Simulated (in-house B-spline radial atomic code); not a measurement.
Atomic self-consistent-field run: Zr. Computed with a B-spline radial code for spherical atoms: scalar-relativistic (X2C) TPSS, spin-polarised, spherical fractional occupations, Fermi nucleus of rms radius 4.2694 fm.

Command:
```bash
python run_scf.py task.json out
```
Settings (nuclear radius in fm, mass in u):
```
Z                40
configuration    [Kr] 4d2 5s2
hamiltonian      x2c
method           tpss,tpss
spin_polarised   True
nucleus          fermi
rms_radius       4.2694
atomic_mass      89.9047
speed_of_light   137.035999084
```

Output (hartree, bohr):
```
 radial grid: 78 intervals, B-splines of order 8, outer radius 50 bohr

 iter        energy (Eh)    residual
    1       -3598.114164    5.78e-02
    2       -3598.116883    2.18e-03
    3       -3598.116965    4.33e-04
    4       -3598.116967    2.13e-04
    5       -3598.116967    3.33e-05
    6       -3598.116967    1.24e-05
    7       -3598.116967    2.17e-06
    8       -3598.116967    5.85e-07
    9       -3598.116967    1.50e-07

 total energy                     -3598.11697
 kinetic                            3718.1232
 electron-nucleus                  -8683.3860
 Hartree                            1481.9762
 exchange-correlation               -114.8304

 orbital      occ     eigenvalue          <r>       <r^2>       <1/r>       r_max
 1s up      1.000      -654.9872    0.0365764  0.00181518     42.5074     0.02358
 1s down    1.000      -654.9875    0.0365764  0.00181518     42.5074     0.02358
 2s up      1.000       -90.8069     0.162102   0.0310433      9.4778      0.1368
 2s down    1.000       -90.8023     0.162097   0.0310417     9.47815      0.1368
 2p up      3.000       -80.9256     0.141503    0.024492     9.03747      0.1092
 2p down    3.000       -80.9220     0.141498   0.0244903     9.03774      0.1092
 3s up      1.000       -14.9430     0.457867    0.240491     3.18396      0.4078
 3s down    1.000       -14.9405     0.457906    0.240524     3.18344      0.4078
 3p up      3.000       -11.7108     0.461857    0.248676     2.98822       0.402
 3p down    3.000       -11.7078      0.46188    0.248684     2.98781       0.402
 3d up      5.000        -6.4195     0.452961    0.248271     2.73737      0.3478
 3d down    5.000        -6.4143     0.452884    0.248121     2.73738      0.3478
 4s up      1.000        -2.0357       1.2179       1.682     1.11493       1.081
 4s down    1.000        -1.9998      1.21202     1.66561     1.12189       1.077
 4p up      3.000        -1.2216      1.37279     2.16365    0.972747        1.18
 4p down    3.000        -1.1785      1.36525     2.14053    0.979705       1.174
 4d up      2.000        -0.1484      2.26488     6.39294    0.602633       1.598
 5s up      1.000        -0.1739      3.67147     15.3539    0.348107       3.137
 5s down    1.000        -0.1471      3.84796     16.9195    0.329847       3.268
```


One-electron X2C: radii and densities carry no picture-change correction, so inner-shell <1/r> comes out high (for 1s by about 2 % at Z = 33, 5 % at 54, 10 % at 75, 30 % at 118) and <r> low.

The run behind this took 0.25 s of wall time on one thread (processor not recorded).
